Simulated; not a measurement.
**Worked example: CH2BrF + C2H2F → CH2Br + C2H2F2**

Species: CH2BrF (bromofluoromethane) `FCBr`, singlet; C2H2F `C=[C]F`, doublet; CH2Br `[CH2]Br`, doublet; C2H2F2 (vinylidene fluoride) `C=C(F)F`, singlet. A radical takes F: the energy is the difference in strength between two C–F bonds in different surroundings.

Shapes, held fixed at every level: PBE0-D4/def2-TZVP. Programs: an electronic-structure code. The zero-point and thermal change to 298 K, harmonic and unscaled (PBE0-D4/def2-TZVP), is -5.0 kJ/mol.

At B2PLYP/def2-TZVPP; 1 Eh = 2625.50 kJ/mol:

```
species   energy (Eh)
 CH2BrF  -2712.885178
  C2H2F   -177.089680
  CH2Br  -2612.990308
 C2H2F2   -277.014553
```

Q: Work out ΔH(298 K) of the reaction at this level.

A: 
1. Products less reactants: (-2612.990308) + (-277.014553) − [(-2712.885178) + (-177.089680)] = -0.030003 Eh = -78.8 kJ/mol.
2. With the thermal change: -78.8 + (-5.0) = -83.8 kJ/mol.

Other levels give -91.3 (SPW92/def2-TZVPP) to -74.4 kJ/mol (HF/def2-TZVPP). No measured value is set beside it here. Spin contamination: C2H2F (⟨S²⟩ up to 0.93). Open shells run unrestricted unless RO is named. Relativity is left out for Br unless named. Correlated rows may include outer-core shells of Br, which these sets cover unevenly.

Run times: 32 timed runs behind this (inputs of 4 to 6 atoms) took 0.45 to 80 s of wall time each (median 2.5 s), on 2 threads (processor not recorded). Among them: PBE0-D4/def2-TZVPP single point (4 runs), 0.85 to 2.7 s each; PBE0-D4/def2-TZVP vibrational analysis (4 runs), 14 to 80 s each. Each time covers all that its run computed. The program was a development build.
